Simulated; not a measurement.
**Question.** Predict a relaxed structure of WS2(SMe)2 (C₂H₆S₄W), charge 0, singlet, at PBE-D4/def2-SVP.

**Answer.** 
```xyz
13

W     1.547    0.683   -0.001
S     2.008   -1.418    0.146
S     3.290    1.932   -0.044
S     0.338    1.311    1.880
C    -0.842   -0.078    2.145
H    -1.522   -0.197    1.280
H    -1.441    0.184    3.039
H    -0.285   -1.019    2.318
S     0.415    1.051   -1.995
C    -0.706   -0.401   -2.156
H    -0.107   -1.324   -2.272
H    -1.321   -0.226   -3.060
H    -1.374   -0.497   -1.280
```
The metal has 4 neighbours: S 2.16 Å, S 2.15 Å, S 2.32 Å, S 2.32 Å. This is one stationary point.

In the def2 sets W takes a core potential; there is no spin–orbit coupling. The restricted singlet is unstable towards broken spin symmetry in Hartree–Fock (as tested in another run); at PBE-D4/def2-SVP this wasn't settled.

Cost: the PBE-D4/def2-SVP relaxation behind this (13 atoms in its input) took 1.9 min (wall time) on 2 threads of AMD EPYC 7R13. The host was shared, and the program was a development build.
